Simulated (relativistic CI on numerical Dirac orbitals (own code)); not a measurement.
Method of calculation: Dirac-Coulomb-Breit CI, separate exchange-only KLI orbitals for each configuration, model QED, unscaled Slater integrals (own radial code, finite nucleus).

CI space (outside the closed core [Ar] 3d10): 4s²4p⁶, 4s²4p⁵4d, 4s²4p⁵4f, 4s4p⁶4d, 4s4p⁶4f, 4p⁶4d4f, 4s²4p⁵5s, 4s²4p⁵5p, 4s²4p⁵5d, 4s4p⁶5s, 4s²4p⁵5f, 4s4p⁶5p, 4s²4p⁵5g, 4s4p⁶5d, 4p⁶4f5s, 4s4p⁶5f, 4s²4p⁵6s, 4s²4p⁵6p, 4s4p⁶5g, 4s²4p⁵6d, 4s²4p⁵6f, 4p⁶4d², 4p⁵4d³, 4p⁵4d²4f, 4p⁵4d²5s, 4p⁵4d²5p, 4p⁶4f², 4p⁵4d4f², 4p⁵4f³, 4p⁵4f²5s, 4p⁵4f²5p, 4p⁶4d5s, 4p⁵4d4f5s, 4p⁵4d5s², 4p⁵4d5s5p. Double excitations out of closed p, d and f shells are left out; levels of such configurations are missing from the list, as are those of other unlisted configurations, and high levels can miss mixing partners. These lack a partner that the ground configuration has and come out too high: 4s²4p⁵5d, 4s²4p⁵5f, 4s²4p⁵5g, 4s²4p⁵6s, 4s²4p⁵6p.

At this charge energies of transitions that change n are usually good to better than 1 %, and those within a shell (Δn = 0) to a few per cent.

Outline of the computed level scheme of At L. Lowest level of each configuration: 4s²4p⁶ ¹S0 at 0.00 eV; 4s²4p⁵4d ³P°0 at 187.97 eV; 4s²4p⁵4f ³D1 at 463.91 eV; 4s4p⁶4d ³D1 at 541.87 eV; 4s4p⁶4f ³F°2 at 816.23 eV; 4s²4p⁵5s ³P°2 at 1000.87 eV; 4s²4p⁵5p ³P1 at 1064.47 eV; 4p⁶4d² ³F2 at 1081.98 eV.

Some strong electric-dipole decays among the lowest 45 levels: 4s²4p⁵5s ¹P°1 → 4s²4p⁶ ¹S0 (9.2e+12 s⁻¹); 4s²4p⁵4d ¹P°1 → 4s²4p⁶ ¹S0 (5.4e+12 s⁻¹); 4s²4p⁵5p ³D2 → 4s²4p⁵4d ³F°3 (5.2e+12 s⁻¹); 4s²4p⁵5p ³D3 → 4s²4p⁵4d ³F°4 (4.0e+12 s⁻¹); 4s²4p⁵5p ³P1 → 4s²4p⁵4d ³P°1 (3.0e+12 s⁻¹); 4s²4p⁵5p ³P1 → 4s²4p⁵4d ³D°2 (3.0e+12 s⁻¹); 4s4p⁶4d ³D2 → 4s²4p⁵4d ³F°3 (2.2e+12 s⁻¹); 4s4p⁶4f ³F°4 → 4s²4p⁵4f ³G5 (2.0e+12 s⁻¹).

LS names give the leading component of a level, which can be under half, so a name can repeat, a term be missing and a line seem to break the LS rules.

Time and hardware: the run behind this needed 6.8 s of wall time on one thread of Arm Neoverse N1. The host was shared, so the time is rough.
